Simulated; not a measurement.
The numbers below are computed, except where a source is named.
All-electron atom: Pm14+ in [Kr] 4d10 5s1. Level of theory: scalar-relativistic Kohn-Sham, LB94 model potential, spin-polarised, spherical densities, finite nucleus; open shells are filled with parallel spins first (spin-orbit coupling, left out, can overturn this in heavy ions); Fermi nuclear charge, rms radius 4.962 fm (a radial shooting solver on a logarithmic mesh with Libxc functionals).

Unscreened Slater integrals over Kohn-Sham orbitals (eV). They are taken over the spin-up orbitals.

integral    value
F0(5s,5s)  21.187
F0(5s,4d)  25.314
G2(5s,4d)  3.0810
F0(5s,4p)  25.600
G1(5s,4p)  2.4276
F0(5s,4s)  25.818
G0(5s,4s)  1.7415
F0(4d,4d)  37.802
F2(4d,4d)  19.359
F4(4d,4d)  13.036
F0(4d,4p)  38.857
F2(4d,4p)  20.057
G1(4d,4p)  25.431
G3(4d,4p)  16.016
F0(4d,4s)  39.707
G2(4d,4s)  19.850
F0(4p,4p)  40.059
F2(4p,4p)  21.064
F0(4p,4s)  40.987
G1(4p,4s)  27.919
F0(4s,4s)  42.005

Cost: the calculation behind this took 10 s on one thread (processor not recorded).
